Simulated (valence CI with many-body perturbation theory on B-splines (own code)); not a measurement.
Fl: one-electron terms

Calculated by valence CI with perturbative core correlation (CI+MBPT): four valence electrons over a frozen Dirac-Fock core [Rn] 5f14 6d10, radial functions for each j: 11 s, 11 p, 9 d, 7 f, 5 g, 2 h, 1 i, with the one-electron correlation potential Σ1 (screened to all orders), the two-electron term Σ2, the three-electron term Σ3, Breit, model QED; selected single and double excitations, second order for the rest, scaled by the run's own slope (own B-spline code, finite nucleus).

Mean errors against measured p-block spectra of neutral and singly charged atoms are about 60 cm⁻¹ for light ones, 150 cm⁻¹ for heavy ones and 200 to 350 for 6p and 7p shells, the worst levels three or four times that. The list stops below the first excitations out of the core.

These are the spectroscopic orbitals of the CI (the correlating ones are not listed), shaped by the core and the other valence electrons. h is the expectation value of the core's Dirac-Fock operator, without the valence repulsion; Σ1 is computed up to l = 3 at one energy for each symmetry, that of its lowest orbital but kept below the first core excitation, so for empty shells it is not the orbital's own correlation shift; Breit and QED include the response of the core.

```csv
Orbital,h (hartree),Σ1 (cm⁻¹),Breit (cm⁻¹),QED (cm⁻¹),⟨r⟩ (bohr)
7s1/2,-1.6066,-15460,449,598,2.266
8s1/2,-0.58609,-1180,39.5,47.7,6.963
9s1/2,-0.28801,-283,9.8,12.0,15.17
10s1/2,-0.17356,-118,4.2,5.1,26.24
7p1/2,-1.2009,-10280,505,84.7,2.864
8p1/2,-0.43573,-638,36.6,5.7,9.463
9p1/2,-0.23349,-211,12.1,2.0,19.02
10p1/2,-0.14687,-98.3,5.8,0.9,31.48
7p3/2,-0.89686,-4680,55.4,33.1,4.148
8p3/2,-0.37118,-619,8.8,5.1,11.45
9p3/2,-0.20731,-217,4.5,1.9,21.76
10p3/2,-0.1339,-105,2.2,0.9,34.83
7d3/2,-0.41161,-274,1.3,-0.4,9.811
8d3/2,-0.22491,-113,0.7,-0.2,20.23
9d3/2,-0.14283,-57.5,0.4,-0.1,33.44
7d5/2,-0.40788,-247,0.1,-0.2,9.860
8d5/2,-0.22152,-97.3,0.1,-0.1,20.39
9d5/2,-0.14089,-49.0,0.1,0.0,33.65
6f5/2,-0.22101,-16.0,0.0,0.0,17.84
7f5/2,-0.14193,-9.9,0.0,0.0,31.17
6f7/2,-0.22144,-16.2,0.0,0.0,17.81
7f7/2,-0.14221,-10.0,0.0,0.0,31.12
5g7/2,-0.1401,,0.0,0.0,27.47
5g9/2,-0.14011,,0.0,0.0,27.47
```

Among the shells of the start configuration 7s2 7p2, Σ1 is largest in size for 7s1/2, where it is 4.4 % of h.

Lowest root of each symmetry, sizes in configuration state functions:

```
J  Parity  Roots  Reference  Variational  Second order  Change by selected CI (cm⁻¹)  Change by second order (cm⁻¹)
0    even      4          8        12953        307955                         -7093                            -44
1    even      5         15        25895       1032919                         -7138                            -75
2    even      3         17        22912       1233656                         -8073                           -100
3    even      1         11        10512        926417                         -7792                            -32
4    even      1          6        10018        921435                         -7800                            -32
0     odd      3          6        10714        222190                         -7717                            -37
1     odd      4         15        23765        909373                         -7886                            -62
2     odd      3         16        23429       1381339                         -7816                            -58
3     odd      2         12        18330       1347679                         -8057                            -63
```

Timing: the run behind this took 3.3 min on one thread of Intel Xeon at 2.3 GHz. The host was shared with other jobs, which can slow a run.
